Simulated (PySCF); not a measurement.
Start geometry of `C#CC(F)=C(F)F` from GFN2-xTB (Å):
```
atom  x, y, z in Å
C1     1.8223    1.0132   -0.5504
C2     0.9183    0.2780   -0.2622
C3    -0.1032   -0.6361    0.0702
F4     0.2232   -1.9418    0.0757
C5    -1.3530   -0.2730    0.3700
F6    -1.7574    0.9885    0.3874
F7    -2.3388   -1.0943    0.6848
H8     2.5977    1.6748   -0.8000
```

Problem. What comes out of this run: PBE0-D3(BJ)/def2-SVP geometry optimisation, gas phase (PySCF 2.14.0)?

Solution. 
```
atom  x, y, z in Å
C1     1.7004    1.1790   -0.6156
C2     0.8942    0.3316   -0.2953
C3    -0.0457   -0.6570    0.0783
F4     0.3527   -1.9310    0.0985
C5    -1.3155   -0.3820    0.4152
F6    -1.8081    0.8240    0.4279
F7    -2.1858   -1.2841    0.7644
H8     2.4167    1.9286   -0.8984
```

The energy falls by 0.057 eV over 12 energy and gradient evaluations, the largest force component goes from 0.0286 to 3.7e-04 Eh/bohr, and the atoms move by 0.028 Å rms after alignment. The bond that changes most is C1–H8 (terminal alkyne carbon to alkyne hydrogen), which lengthens by 0.025 Å. Bonds longer at the end by more than 0.005 Å: 3 of 7; shorter: 3. Among the angles that change most is C1–C2–C3, from 177.4° to 180.0°. Rotational constants go from 4279, 2141, 1427 to 4293, 2166, 1440 MHz. The orientation of the end geometry is arbitrary; only internal coordinates are fixed.

The run used 103 basis functions and 82 SCF cycles in all.

Stationary, but not proved a minimum.

The PBE0-D3(BJ)/def2-SVP geometry optimisation behind this (8 atoms in its input) needed 44 s of wall time on one thread (processor not recorded).
